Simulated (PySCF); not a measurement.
Precursor series Zr CH3-H. Gas-phase values, no solvent. One relaxed conformer stands for each flexible species; it need not be the lowest.

The numbers are results of B3LYP-D3(BJ)/def2-TZVP // PBE-D3(BJ)/def2-SVP in PySCF, not measurements. All candidates: neutral, multiplicity 1. B3LYP has the VWN-RPA correlation part, as in Gaussian. 

The HOMO is -7.38 eV and the dipole moment comes out as 1.04 D. The LUMO comes out as -1.36 eV.

Question: Which member has these values?
A) [Zr(CH3)3(H)]
B) [Zr(H)4]
C) [Zr(CH3)4]

Answer: A, [Zr(CH3)3(H)]. The others give [Zr(H)4]: -8.34 eV, 0.00 D, -2.76 eV; [Zr(CH3)4]: -7.18 eV, 0.00 D, -1.02 eV
